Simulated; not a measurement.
**1,2-elimination**

Start structure (CH₆GaNO, closed shell), relaxed at PBE0-D4/def2-TZVP:

```xyz
10
angstrom
Ga -0.2106 -0.2137 -0.2570
O -0.6973 -1.8762 -0.7316
N -0.9428 1.0137 -1.3658
H -1.5392 0.7625 -2.1350
C 0.9595 0.1666 1.2628
H -0.3354 -2.5637 -0.1710
H -0.8059 2.0056 -1.2930
H 1.9285 -0.3184 1.1281
H 0.5204 -0.2158 2.1865
H 1.1227 1.2392 1.3758
```

The step: CH₆GaNO ([CH3][Ga]([NH2])[OH]) → CH₄GaN ([CH3][Ga][NH]) + H₂O (still joined by a long Ga–O bond); bonds formed: O2–H4; bonds broken: N3–H4; bonds weakened to dative contacts: Ga1–O2. Program: an electronic-structure code. Basis: def2-TZVPP and def2-QZVPP. Cores are frozen in the correlated methods. Filled d shells of the heavier atoms are correlated. The def2 sets are not built for correlating such inner shells, so the correlated values are less sure here. Extrapolation: Hartree–Fock as exp(−7.88 √X), correlation as X^−2.97. Energies below are by CCSD(T) at an estimated basis limit (MP2 extrapolated from triple and quadruple zeta, plus CCSD(T) − MP2 in triple zeta).

Question: What are the electronic barrier and the energy of the step, from the start structure to the end structure? (An estimate is asked for; the value comes from the calculation.)

Answer: By the calculation: Barrier 225.2 kJ/mol; step energy 216.6 kJ/mol (uphill); reverse barrier, their difference, 8.6 kJ/mol. Barrier and step energy count from the start structure, the reverse barrier from the end structure.

The saddle point: One imaginary mode of 595i cm⁻¹.
```tsv
pair	start (Å)	saddle (Å)	end (Å)
O2–H4	3.11	1.10	1.01
Ga1–O2	1.80	2.08	2.18
N3–H4	1.01	1.47	1.75
```

Zero-point energy (harmonic, PBE0-D4): ZPE is 195.6 kJ/mol at the start and 187.6 kJ/mol at the saddle, so the barrier goes from 225.2 to 217.1 kJ/mol.

No T1 diagnostic of these runs exceeds 0.019.

Labels in which every atom is bracketed show which atoms are joined, not bond orders.

For scale, one of the runs: CCSD(T)/def2-TZVPP, 225 basis functions, launched by `dft run in.yaml --threads 4 --pin off --events-out ev --progress --plain --max-ram 9574MiB`. The run took 2.3 min on 4 CPU threads of an Arm Neoverse V1 (shared host), with 3.8 GiB of host memory at its peak.
